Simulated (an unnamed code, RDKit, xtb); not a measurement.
System: tetraethynylsilane, C8H4Si (charge 0, singlet). SMILES: C#C[Si](C#C)(C#C)C#C

Atoms: C1, C2, Si3, C4, C5, C6, C7, C8, C9, H10, H11, H12, H13. Bonds: C1-C2, C1-H10, C2-Si3, Si3-C4, Si3-C6, Si3-C8, C4-C5, C5-H11, C6-C7, C7-H12, C8-C9, C9-H13.

Optimised bond lengths (Å) and angles (degrees) at several levels: GFN-FF with xtb; MMFF94 with RDKit; UFF with RDKit; GFN2-xTB with xtb; B3LYP-D3(BJ)/def2-TZVP with the unnamed code.

```tsv
coordinate	GFN-FF	MMFF94	UFF	GFN2-xTB	B3LYP-D3(BJ)/def2-TZVP
C1-C2	1.210	1.201	1.205	1.201	1.205
C1-H10	1.066	1.066	1.058	1.052	…
C2-Si3	1.792	1.899	1.815	1.854	…
Si3-C4	1.792	1.899	1.815	1.854	…
C2-C1-H10	180.0	180.0	180.0	180.0	180.0
C1-C2-Si3	180.0	180.0	180.0	179.9	180.0
```

Task: Fill in the missing entries.

Result: 
- C1-H10, B3LYP-D3(BJ)/def2-TZVP: 1.064
- C2-Si3, B3LYP-D3(BJ)/def2-TZVP: 1.817
- Si3-C4, B3LYP-D3(BJ)/def2-TZVP: 1.817
